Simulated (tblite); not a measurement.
A geometry optimisation, step by step.

Species: C4H16B2N4.
Numbering: `[CH3:1][NH:2][B:3]([NH2:4])[N:5]([CH3:6])[BH:7][N:8]([CH3:9])[CH3:10]` (hydrogens: H11, H12, H13 on C1; H14 on N2; H15, H16 on N4; H17, H18, H19 on C6; H20 on B7; H21, H22, H23 on C9; H24, H25, H26 on C10)

Computed with GFN2-xTB (tblite), gas phase: L-BFGS steps from a force-field or distance-geometry start until the largest atomic force falls under 0.01 eV/Å. 5 of its 183 geometries are shown.

Step 0: E = -839.6509 eV, largest atomic force 4.177 eV/Å
```
atom  x, y, z in Å  |  force x, y, z in eV/Å
C1      3.116    1.419    0.021    0.188   0.386  -0.349
N2      2.043    0.822   -0.795   -0.027  -1.543   0.999
B3      1.246   -0.197    0.037    1.241  -1.411  -3.138
N4      2.107   -1.181    0.799   -0.860   0.478   0.895
N5      0.078   -0.844   -0.722   -1.639   1.726   3.433
C6      0.156   -2.280   -0.756   -0.754  -0.939  -0.761
B7     -1.271   -0.440   -0.209    1.766   1.023  -1.544
N8     -1.561    0.881    0.502   -0.285  -0.904  -0.553
C9     -2.527    0.590    1.555   -0.540  -0.460   0.071
C10    -2.307    1.669   -0.483    0.096  -0.241  -0.368
H11     3.428    2.381   -0.454   -0.233  -0.528   0.424
H12     3.977    0.725   -0.024   -0.163   0.517   0.677
H13     2.741    1.603    1.053    0.567  -0.136  -0.801
H14     2.559    0.231   -1.503   -1.263   1.019   0.575
H15     2.282   -1.996    0.180   -0.215   0.749   1.125
H16     1.704   -1.445    1.735    0.691  -0.063  -1.459
H17     0.971   -2.578   -1.431   -0.066  -0.118   0.288
H18    -0.800   -2.641   -1.198    0.613  -0.086   0.274
H19     0.269   -2.728    0.256   -0.029   0.015  -0.690
H20    -2.215   -0.967   -0.693    0.156  -0.381   0.377
H21    -3.469    0.275    1.038    0.058   0.030   0.639
H22    -2.763    1.476    2.174    0.327  -0.365  -0.272
H23    -2.218   -0.263    2.190    0.060   0.628  -0.188
H24    -2.677    2.584   -0.013    0.294   0.037  -0.230
H25    -3.191    1.091   -0.833    0.024   0.269   0.046
H26    -1.700    1.838   -1.384   -0.006   0.300   0.529
```

Step 46: E = -842.9124 eV, largest atomic force 0.106 eV/Å
```
atom  x, y, z in Å  |  force x, y, z in eV/Å
C1      2.991    1.265   -0.120   -0.032   0.004   0.001
N2      1.712    0.655   -0.414   -0.045   0.033  -0.014
B3      1.213   -0.531    0.145    0.008  -0.024  -0.007
N4      1.968   -1.239    1.099    0.041   0.000   0.042
N5     -0.043   -1.112   -0.396   -0.012  -0.046   0.048
C6      0.126   -2.456   -0.932    0.025  -0.011   0.018
B7     -1.292   -0.522   -0.389   -0.013  -0.028   0.001
N8     -1.548    0.783    0.286   -0.068  -0.023  -0.020
C9     -2.333    0.605    1.491    0.029   0.002   0.036
C10    -2.155    1.771   -0.579    0.009   0.031  -0.036
H11     3.185    2.093   -0.800   -0.013  -0.024   0.008
H12     3.789    0.525   -0.245   -0.021   0.057   0.022
H13     3.039    1.646    0.907   -0.021   0.015  -0.015
H14     1.107    1.192   -1.011    0.021   0.020   0.034
H15     2.767   -0.843    1.562   -0.040  -0.042  -0.089
H16     1.666   -2.101    1.513   -0.049  -0.007   0.025
H17     0.974   -2.488   -1.620   -0.012   0.012   0.005
H18    -0.773   -2.768   -1.463    0.039   0.015   0.040
H19     0.319   -3.170   -0.125   -0.014  -0.021  -0.042
H20    -2.206   -1.095   -0.887    0.010   0.023  -0.052
H21    -3.341    0.190    1.304    0.056   0.040  -0.038
H22    -2.454    1.567    1.997    0.024   0.012   0.003
H23    -1.809   -0.077    2.157    0.039  -0.024   0.027
H24    -2.310    2.700   -0.026    0.011   0.020   0.028
H25    -3.128    1.459   -0.998   -0.008  -0.031   0.041
H26    -1.485    1.974   -1.412    0.038  -0.002  -0.066
```

Step 91: E = -843.4557 eV, largest atomic force 0.345 eV/Å
```
atom  x, y, z in Å  |  force x, y, z in eV/Å
C1      2.493    1.530    0.349   -0.178   0.064   0.167
N2      1.429    0.660   -0.089    0.025  -0.175   0.199
B3      1.117   -0.686    0.226   -0.044  -0.118   0.031
N4      1.910   -1.492    1.071    0.302  -0.108   0.128
N5     -0.051   -1.264   -0.430   -0.075   0.048  -0.028
C6      0.024   -2.660   -0.844   -0.074   0.119   0.075
B7     -1.146   -0.470   -0.896    0.041   0.027  -0.045
N8     -1.679    0.596   -0.145    0.135  -0.001   0.084
C9     -1.430    0.786    1.263   -0.011   0.092   0.108
C10    -2.486    1.669   -0.674   -0.033  -0.125  -0.010
H11     2.873    2.107   -0.501    0.113  -0.079   0.073
H12     3.299    0.941    0.788   -0.036   0.039  -0.141
H13     2.164    2.256    1.117   -0.023  -0.158  -0.130
H14     0.713    1.119   -0.623    0.060   0.180  -0.100
H15     2.803   -1.217    1.448   -0.166   0.033  -0.067
H16     1.694   -2.455    1.272    0.020   0.215  -0.089
H17     0.882   -2.848   -1.507   -0.219   0.065   0.054
H18    -0.911   -2.917   -1.342    0.159  -0.093  -0.163
H19     0.122   -3.329    0.018   -0.003   0.066   0.021
H20    -1.639   -0.698   -1.944   -0.060  -0.032  -0.008
H21    -2.380    0.946    1.797    0.092  -0.097  -0.088
H22    -0.804    1.670    1.445    0.041  -0.036   0.022
H23    -0.928   -0.090    1.665   -0.008   0.048   0.005
H24    -2.047    2.631   -0.384   -0.068   0.023  -0.085
H25    -3.509    1.626   -0.282   -0.019   0.036   0.065
H26    -2.535    1.613   -1.756    0.030  -0.031  -0.078
```

Step 136: E = -843.5861 eV, largest atomic force 0.040 eV/Å
```
atom  x, y, z in Å  |  force x, y, z in eV/Å
C1      2.496    1.456    0.586    0.018   0.005   0.003
N2      1.493    0.654   -0.065    0.030  -0.013  -0.001
B3      1.150   -0.704    0.145   -0.009  -0.007   0.002
N4      1.989   -1.560    0.894   -0.028  -0.009  -0.017
N5     -0.040   -1.227   -0.506    0.007   0.003   0.011
C6     -0.011   -2.631   -0.889   -0.003   0.009   0.018
B7     -1.193   -0.470   -0.864    0.004   0.003   0.010
N8     -1.662    0.648   -0.150    0.016   0.015   0.002
C9     -1.237    1.046    1.170    0.001  -0.013  -0.022
C10    -2.694    1.519   -0.659   -0.032  -0.010  -0.002
H11     3.091    2.013   -0.146   -0.002  -0.006  -0.010
H12     3.171    0.820    1.156   -0.010   0.003  -0.007
H13     2.052    2.182    1.280    0.000  -0.002   0.001
H14     0.871    1.196   -0.641   -0.012  -0.016   0.001
H15     2.884   -1.285    1.250    0.029   0.003   0.027
H16     1.775   -2.524    1.063    0.001   0.003  -0.006
H17     0.993   -2.929   -1.198   -0.010   0.005  -0.010
H18    -0.699   -2.812   -1.716    0.011   0.018   0.021
H19    -0.317   -3.275   -0.053   -0.003   0.016  -0.034
H20    -1.832   -0.813   -1.796   -0.001  -0.003  -0.005
H21    -2.105    1.110    1.837   -0.016   0.015   0.001
H22    -0.750    2.029    1.157   -0.005   0.004   0.008
H23    -0.541    0.314    1.565    0.008  -0.003   0.014
H24    -2.320    2.545   -0.766    0.003  -0.005  -0.004
H25    -3.554    1.547    0.020   -0.003  -0.005   0.022
H26    -3.031    1.170   -1.630    0.006  -0.007  -0.023
```

Step 182: E = -843.5902 eV, largest atomic force 0.007 eV/Å
```
atom  x, y, z in Å  |  force x, y, z in eV/Å
C1      2.562    1.429    0.575    0.000   0.001  -0.003
N2      1.519    0.650   -0.038   -0.002   0.002   0.000
B3      1.155   -0.702    0.169    0.006   0.000  -0.001
N4      1.976   -1.574    0.920    0.000  -0.004   0.001
N5     -0.034   -1.207   -0.498    0.003  -0.001   0.003
C6      0.004   -2.600   -0.916   -0.001   0.000  -0.002
B7     -1.190   -0.455   -0.855    0.000  -0.003   0.002
N8     -1.678    0.660   -0.149    0.000   0.000   0.000
C9     -1.250    1.092    1.159    0.003  -0.001  -0.006
C10    -2.759    1.476   -0.648   -0.003   0.000   0.001
H11     3.151    1.959   -0.181    0.001   0.000   0.002
H12     3.234    0.778    1.131    0.000   0.003   0.000
H13     2.158    2.173    1.274    0.002   0.005   0.004
H14     0.897    1.201   -0.606    0.000  -0.002  -0.005
H15     2.860   -1.310    1.312   -0.001   0.001   0.003
H16     1.745   -2.536    1.080   -0.005  -0.003   0.001
H17     1.013   -2.888   -1.218    0.001   0.004   0.000
H18    -0.669   -2.756   -1.759   -0.002  -0.004   0.000
H19    -0.316   -3.267   -0.106   -0.002   0.003  -0.003
H20    -1.825   -0.809   -1.786   -0.005   0.002   0.001
H21    -2.116    1.159    1.829    0.004  -0.002   0.003
H22    -0.779    2.082    1.123   -0.003  -0.001   0.001
H23    -0.540    0.380    1.567    0.000   0.000  -0.001
H24    -2.438    2.518   -0.764    0.001   0.002  -0.001
H25    -3.610    1.463    0.044   -0.002   0.000   0.000
H26    -3.090    1.106   -1.615    0.003  -0.001  -0.001
```

**Question.** Summarise the path.

**Answer.** The energy falls by 3.9393 eV from step 0 to step 182; nine tenths of that is first reached at step 76. It falls at every step. The largest force goes from 4.177 to 0.007 eV/Å. Among the bonds N2–B3 changes most, from 1.538 to 1.415 Å; the atoms move by 1.169 Å rms after alignment.

What follows is the cost of the whole relaxation. Time: 2.9 s wall. Hardware: one thread of an Arm Neoverse N1, shared host with 64 logical CPUs at a one-minute load of 59.
